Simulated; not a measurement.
Species: LaO (charge 0, doublet). 
Structure (B3LYP-D3(BJ)/def2-TZVP minimum search):
```
La
O 1 1.9220
```
Charge 0, spin multiplicity 2.

Wanted: vertical electron affinity (to the singlet state of charge -1; a negative value means that the extra electron is unbound and the number depends on the basis; each state is the SCF solution reached for its spin; for the singlet the Hartree-Fock reference is unstable and T1 is 0.032), in eV. Conventions: valence correlation only, UHF/UKS for unpaired electrons, spin-orbit terms neglected. Frozen are the shells of the preceding noble gas and the d and f shells that filled before the atom's block. Elements after Kr use the def2 effective core potentials (scalar-relativistic). Only the aug- sets hold the full diffuse shells that anions need, so the other rows hang on the basis. CBS(X,Y): correlation extrapolated as X^-3; Hartree-Fock from the larger set.

```tsv
level	program	vertical electron affinity (eV)
SVWN5/def2-TZVPD	unnamed code	1.13
r2SCAN/def2-TZVPD	unnamed code	0.84
B3LYP/def2-TZVPD	unnamed code	1.02
CAM-B3LYP/def2-TZVPD	unnamed code	0.96
wB97X/def2-TZVPD	unnamed code	1.22
B2PLYP/def2-TZVPD	unnamed code	0.87
MP2/def2-SVPD	unnamed code	0.67
RI-MP2/CBS(def2-TZVPPD,def2-QZVPPD)	unnamed code	0.79
SCS-MP2/def2-TZVPPD	unnamed code	0.80
CCSD/def2-SVPD	unnamed code	0.92
CCSD/def2-QZVPPD	unnamed code	0.97
CCSD/CBS(def2-TZVPPD,def2-QZVPPD)	unnamed code	0.96
CCSD(T)/def2-TZVPPD	unnamed code	0.96
CCSD(T)/def2-QZVPPD	unnamed code	1.00
```
